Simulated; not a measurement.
Values are calculated unless marked as measured or tabulated.
Species: Po+. Configuration: [Hg] 6p3 (the NIST ground configuration). Level of theory: scalar-relativistic Kohn-Sham, r2SCAN, spin-polarised, spherical densities, finite nucleus; open shells are filled with parallel spins first (spin-orbit coupling, left out, can overturn this in heavy ions); meta-GGA in the generalised Kohn-Sham scheme; Fermi nuclear charge, rms radius 5.5628 fm (a radial shooting solver on a logarithmic mesh with Libxc functionals).

Local quantities along the radius. ELF = 1/(1 + alpha^2) is the electron localisation function; alpha = (tau - tau_W)/tau_unif compares the Pauli kinetic energy density with that of the uniform gas (summed over spins); r v_xc is r times the local exchange-correlation potential of spin up (hartree bohr, multiplicative part alone); -r V(r) is the screened charge that the Kohn-Sham potential of spin up presents (atomic units); s = |grad rho|/(2 (3 pi^2)^(1/3) rho^(4/3)) is the reduced gradient. tau is taken from the large components.

| r (bohr) | ELF | alpha | r v_xc | -r V(r) | s |
|---|---|---|---|---|---|
| 0.0005988 | 1.000 | 0.01977 | -0.1283 | 83.73 | 1.211 |
| 0.0008115 | 1.000 | 0.02099 | -0.1461 | 83.61 | 1.018 |
| 0.0011 | 0.999 | 0.02290 | -0.1707 | 83.45 | 0.8721 |
| 0.001491 | 0.999 | 0.02588 | -0.2032 | 83.23 | 0.7646 |
| 0.002004 | 0.999 | 0.03041 | -0.2433 | 82.94 | 0.6910 |
| 0.002716 | 0.999 | 0.03795 | -0.2938 | 82.54 | 0.6430 |
| 0.003681 | 0.997 | 0.05092 | -0.3539 | 82.01 | 0.6199 |
| 0.004989 | 0.994 | 0.07495 | -0.4227 | 81.31 | 0.6207 |
| 0.006761 | 0.985 | 0.1238 | -0.4992 | 80.38 | 0.6452 |
| 0.009163 | 0.948 | 0.2341 | -0.5835 | 79.19 | 0.6902 |
| 0.01242 | 0.801 | 0.4988 | -0.6443 | 77.63 | 0.7332 |
| 0.01683 | 0.483 | 1.035 | -0.5689 | 75.52 | 0.6913 |
| 0.02263 | 0.334 | 1.413 | -0.6777 | 73.14 | 0.4792 |
| 0.03067 | 0.500 | 1.001 | -0.8176 | 70.09 | 0.2904 |
| 0.04156 | 0.722 | 0.6205 | -1.023 | 66.40 | 0.3222 |
| 0.05633 | 0.680 | 0.6854 | -1.093 | 61.88 | 0.4472 |
| 0.07634 | 0.388 | 1.256 | -1.028 | 56.52 | 0.4298 |
| 0.1035 | 0.461 | 1.082 | -1.230 | 50.63 | 0.2130 |
| 0.1402 | 0.710 | 0.6390 | -1.520 | 44.19 | 0.3083 |
| 0.19 | 0.479 | 1.044 | -1.322 | 37.06 | 0.4871 |
| 0.2555 | 0.339 | 1.397 | -1.319 | 30.12 | 0.2028 |
| 0.3463 | 0.700 | 0.6539 | -1.810 | 23.48 | 0.2446 |
| 0.4693 | 0.587 | 0.8383 | -1.625 | 17.30 | 0.5134 |
| 0.636 | 0.313 | 1.482 | -1.375 | 12.39 | 0.4719 |
| 0.8619 | 0.624 | 0.7768 | -1.511 | 8.701 | 0.3783 |
| 1.168 | 0.588 | 0.8365 | -1.371 | 5.791 | 0.6116 |
| 1.583 | 0.380 | 1.276 | -1.199 | 3.908 | 0.7557 |
| 2.146 | 0.563 | 0.8807 | -1.204 | 2.906 | 0.7987 |
| 2.885 | 0.735 | 0.6001 | -1.113 | 2.320 | 1.198 |
| 3.91 | 0.539 | 0.9252 | -0.7357 | 1.770 | 2.430 |
| 5.299 | 0.093 | 3.116 | -0.07283 | 1.075 | 6.441 |
| 7.181 | 0.002 | 22.02 | -0.1104 | 1.110 | 23.81 |

On this mesh the ELF has minima near r = 0.023, 0.089, 0.22, 0.64, 1.6 bohr, which separate the shells, and maxima near 0.048 (0.74), 0.14 (0.71), 0.40 (0.71), 1.0 (0.66), 2.9 (0.74).

Self-consistent cycle (total energy in hartree, residual of the potential): 1: -22175.02776, 1e+01; 2: -22184.93546, 5e+00; 3: -22187.47904, 1e+00; 4: -22187.78208, 3e-01; 5: -22187.79804, 3e-02; 6: -22187.80873, 7e-04; 7: -22187.80880, 4e-04; 8: -22187.80879, 5e-04; 9: -22187.80879, 9e-05; 10: -22187.80879, 2e-06.

The calculation behind this needed 0.27 s (wall time) on one thread (processor not recorded).
